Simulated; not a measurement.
Consider the redistribution: `[CH3][AlH][BH]O` + `OBF` → `[CH3][AlH2]` + `OBB(O)F`.

Isolated molecules relaxed with PBE0-D4/def2-TZVP; ΔE leaves out vibrations. CCSD(T)/CBS adds triple-zeta CCSD(T) − MP2 to the extrapolated MP2 energy (def2 sets, frozen cores). This one scheme is used for every species. DFT in def2-TZVPP. Each species was taken in one conformer, which may not be the lowest.

```csv
level,ΔE (kJ/mol)
ωB97M-V,-18.1
revPBE,-10.9
CCSD(T)/def2-SVP,-20.6
CCSD/def2-TZVPP,-16.4
```

(1) What does CCSD(T)/CBS give? (Best estimate.)

Largest T1 diagnostic among the species: 0.014.

Results:

(1) The program gave: -15.3 kJ/mol. The listed levels differ from it by -2.8, 4.4, -5.3, -1.1 kJ/mol.

At CCSD(T), def2-SVP lies −5.2 kJ/mol from the extrapolated value and def2-TZVPP −0.2 kJ/mol. Leaving LDA and LC-ωPBE aside and taking each functional with its dispersion term where it has one, the values, not all of them listed here, spread over 19.8 kJ/mol, from B97M-V to PBE-D4. LDA lies −5.6 kJ/mol from PBE without D4.

CCSD(T)/CBS has its own doubt, a few kJ/mol and more with outer-core shells, so smaller differences from it don't rank the levels.

Wall times of runs on species here (5 to 10 atoms): PBE0-D4/def2-TZVPP single point (4 runs), 1.2 to 3.3 s each; PBE0-D4/def2-TZVP vibrational analysis (4 runs), 33 s to 2.4 min each. They ran on 2 threads of Arm Neoverse V1 or Intel Xeon Platinum 8581C (where recorded). Some hosts were shared with other jobs. The program was a development build.
